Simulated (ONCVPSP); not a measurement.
# Pseudopotential generation for tantalum (Ta): ONCV, LDA (Perdew-Wang 92), non-relativistic.

* Element: tantalum
* Generator: ONCVPSP 4.0.1
* Type: optimised norm-conserving Vanderbilt (ONCV)
* Functional: LDA (Perdew-Wang 92)
* Relativity: non-relativistic
* Frozen core: [Kr] 4d10 4f14 5s2
* Valence charge: 11
* Reference configuration: 5p6 5d3 6s1.5 6p0.5
* Partial waves: 6s: rc 2.50 bohr, ncon 3, nbas 6, qcut 3.2 1/bohr, 2 projectors, debl 1 Ha; 5p+6p: rc 1.75 bohr, ncon 3, nbas 7, qcut 9.1 1/bohr, 2 projectors; 5d: rc 2.95 bohr, ncon 4, nbas 8, qcut 4.4 1/bohr, 2 projectors, debl 1 Ha
* Local potential: polynomial inside 1.55 bohr (lpopt 5, dvloc0 3 Ha)
* Core correction: Teter function, fcfact 5, rcfact 1

All-electron outer shells of the reference configuration (LDA (PZ), non-relativistic, ld1.x):

```csv
shell,level (eV),outermost node (bohr),outermost maximum (bohr)
5s,-61.14,0.59,1.07
5p,-38.08,0.61,1.17
4f,-33.27,–,0.43
5d,-5.53,0.65,1.54
6s,-5.16,1.45,3.00
6p,-1.92,1.65,3.94
```

**Question.** Does this generation succeed?

**Answer.** No. ONCVPSP 4.0.1 stopped with "ERROR pspot: first pseudo wave function has node, program will stop": the optimised pseudo-wave of the first projector has a node, so the radial equation cannot be inverted for a potential. It happened in the s channel.

Run time: the ONCVPSP run behind this lasted 0.36 s of wall time on one thread (processor not recorded).
